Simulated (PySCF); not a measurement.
Molecule: `C=C(C)[SiH2]C`, C4H10Si.

Bonds (- single, = double, # triple, : aromatic): C1=C2 1.341 Å, C2-C3 1.503 Å, C2-Si4 1.883 Å, Si4-C5 1.882 Å. C1 carries H6, H7; C3 carries H8, H9, H10; Si4 carries H11, H12; C5 carries H13, H14, H15. H7 is cis to C3; H6 is trans to C3.

Geometry PBE0-D3(BJ)/def2-SVP throughout; GIAO in PySCF, gas phase, one conformer, non-relativistic; equivalent atoms averaged; functional PBE0.

For orientation, def2-TZVP gives these shifts δ (against TMS at the same level): C2 153.7, C1 135.2, C3 25.1, C5 -6.3, Si4 -33.1, H6 5.85, H7 5.92, H11/H12 4.61, H13/H14/H15 0.18 ppm.

A run gave: C2 138.6, C1 128.6, C3 25.4, C5 -5.8, Si4 -13.9, H6 6.07, H7 6.05, H11/H12 4.16, H13/H14/H15 0.32 ppm (shifts δ (against TMS at the same level)).

Task: Which basis set was used in that run?
A. 6-311+G(2d,p)
B. def2-SVP
C. 6-31G
D. 6-31G*

Result: C. C2 tells them apart best: 6-31G gives 138.6, 6-31G* gives 135.7, 6-311+G(2d,p) gives 152.0, def2-SVP gives 141.7 ppm.

Wall time of the runs with 15 atoms in the input: PBE0/6-31G NMR shielding, 6 s; PBE0/6-31G* NMR shielding, 8 s; PBE0/def2-SVP NMR shielding, 9.7 s; PBE0/6-311+G(2d,p) NMR shielding, 21 s; PBE0/def2-TZVP NMR shielding, 25 s. They ran on one thread (processor not recorded). This isn't a like-for-like benchmark.
